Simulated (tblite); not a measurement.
C6H10BBrF2.
Numbering: `[BH2:1]/[C:2](=[C:3](\[Br:4])[CH:5]([CH3:6])[CH3:7])[CH:8]([F:9])[F:10]` (hydrogens: H11, H12 on B1; H13 on C5; H14, H15, H16 on C6; H17, H18, H19 on C7; H20 on C8)

Computed with GFN2-xTB (tblite), gas phase: L-BFGS steps from a force-field or distance-geometry start until the largest atomic force falls under 0.01 eV/Å.

Step 0: E = -889.7961 eV
```
atom  x, y, z in Å  |  force x, y, z in eV/Å
B1      2.6468   -0.6138    1.2302   -0.588   0.235  -0.328
C2      1.4200    0.0567    0.4425    1.077  -1.453   1.220
C3      0.2176   -0.5706    0.3671   -0.407   1.106  -0.683
Br4    -0.1014   -2.2781    1.2022   -0.075   0.709  -0.429
C5     -0.9881    0.0312   -0.3674    0.051  -0.203  -0.195
C6     -1.4575   -0.8976   -1.5039    0.043  -0.210  -0.063
C7     -2.1320    0.3272    0.5968   -0.397  -0.008   0.850
C8      1.7140    1.4060   -0.1764   -0.518  -0.287  -0.098
F9      1.5596    1.3254   -1.5528   -0.100   0.532   0.871
F10     0.8584    2.3632    0.3463    0.530  -0.408  -0.779
H11     2.5516   -1.6623    1.7617   -0.007   0.371  -0.211
H12     3.6763   -0.0597    1.2945   -0.122   0.042  -0.067
H13    -0.7423    0.9977   -0.8474    0.345  -0.448   0.330
H14    -2.2553   -0.4092   -2.0911    0.415  -0.238   0.349
H15    -1.8477   -1.8460   -1.0962    0.186   0.415  -0.223
H16    -0.6097   -1.1128   -2.1764   -0.421   0.043   0.250
H17    -2.5239   -0.6088    1.0547    0.263   0.622  -0.292
H18    -2.9662    0.8281    0.0693    0.527  -0.289   0.280
H19    -1.7793    0.9973    1.4191   -0.321  -0.495  -0.640
H20     2.7541    1.7365    0.0241   -0.481  -0.034  -0.140
```

Step 1: E = -889.9488 eV
```
atom  x, y, z in Å  |  force x, y, z in eV/Å
B1      2.6384   -0.6104    1.2255   -0.054  -0.005  -0.007
C2      1.4354    0.0360    0.4599    0.194  -0.540   0.414
C3      0.2118   -0.5548    0.3574    0.036   0.612  -0.293
Br4    -0.1025   -2.2679    1.1961   -0.137   0.649  -0.414
C5     -0.9874    0.0283   -0.3702   -0.140  -0.024   0.004
C6     -1.4569   -0.9006   -1.5048    0.058  -0.028   0.079
C7     -2.1377    0.3271    0.6090    0.010  -0.071   0.076
C8      1.7066    1.4019   -0.1778   -0.007  -0.551   0.255
F9      1.5582    1.3330   -1.5404   -0.192   0.371   0.506
F10     0.8660    2.3574    0.3351    0.226  -0.253  -0.568
H11     2.5515   -1.6570    1.7587   -0.014   0.304  -0.178
H12     3.6745   -0.0591    1.2936   -0.212   0.022  -0.090
H13    -0.7374    0.9913   -0.8427    0.285  -0.291   0.224
H14    -2.2494   -0.4126   -2.0861    0.253  -0.140   0.230
H15    -1.8450   -1.8400   -1.0993    0.095   0.171  -0.118
H16    -0.6157   -1.1122   -2.1728   -0.218  -0.013   0.097
H17    -2.5202   -0.5999    1.0505    0.088   0.230  -0.064
H18    -2.9587    0.8240    0.0733    0.324  -0.181   0.196
H19    -1.7839    0.9903    1.4099   -0.163  -0.201  -0.237
H20     2.7472    1.7360    0.0221   -0.432  -0.063  -0.112
```

Problem. Estimate the geometry and energy of step 2. (The exact step hangs on the optimiser's Hessian estimate; all steps are aligned on step 1, rigid shifts and turns removed.)

Solution. E = -890.0250 eV, largest force 0.623 eV/Å
```
atom  x, y, z in Å  |  force x, y, z in eV/Å
B1      2.6349   -0.6097    1.2241    0.265  -0.129   0.174
C2      1.4444    0.0168    0.4750   -0.169   0.294  -0.188
C3      0.2112   -0.5351    0.3474   -0.021  -0.025   0.030
Br4    -0.1063   -2.2487    1.1839   -0.187   0.488  -0.339
C5     -0.9908    0.0270   -0.3708   -0.033   0.078   0.066
C6     -1.4553   -0.9021   -1.5030    0.085   0.089   0.178
C7     -2.1389    0.3253    0.6141    0.244  -0.109  -0.301
C8      1.7045    1.3868   -0.1716    0.168  -0.456   0.306
F9      1.5529    1.3444   -1.5242   -0.216   0.122   0.123
F10     0.8737    2.3494    0.3178   -0.058  -0.113  -0.251
H11     2.5511   -1.6479    1.7533   -0.015   0.077  -0.056
H12     3.6687   -0.0584    1.2910   -0.165   0.061  -0.095
H13    -0.7288    0.9822   -0.8358    0.200  -0.056   0.075
H14    -2.2414   -0.4171   -2.0789    0.039  -0.004   0.077
H15    -1.8419   -1.8341   -1.1032    0.000  -0.080   0.011
H16    -0.6228   -1.1124   -2.1695    0.005  -0.053  -0.041
H17    -2.5169   -0.5917    1.0478   -0.049  -0.130   0.108
H18    -2.9485    0.8183    0.0793    0.049  -0.029   0.027
H19    -1.7893    0.9833    1.4015    0.002   0.058   0.100
H20     2.7344    1.7343    0.0187   -0.145  -0.083  -0.005
```

The energy changes by -0.0762 eV. The first-order estimate −F·Δx gives -0.1278 eV and the mean of the old and new forces, exact on a quadratic surface, -0.0758 eV. The step makes an angle of 7° with the force vector and moves no atom by more than 0.026 Å.

The cost below is that of the whole relaxation. On Arm Neoverse N1, one thread, no GPU, shared host with 64 logical CPUs at a one-minute load of 60, this took 0.48 s of wall time.
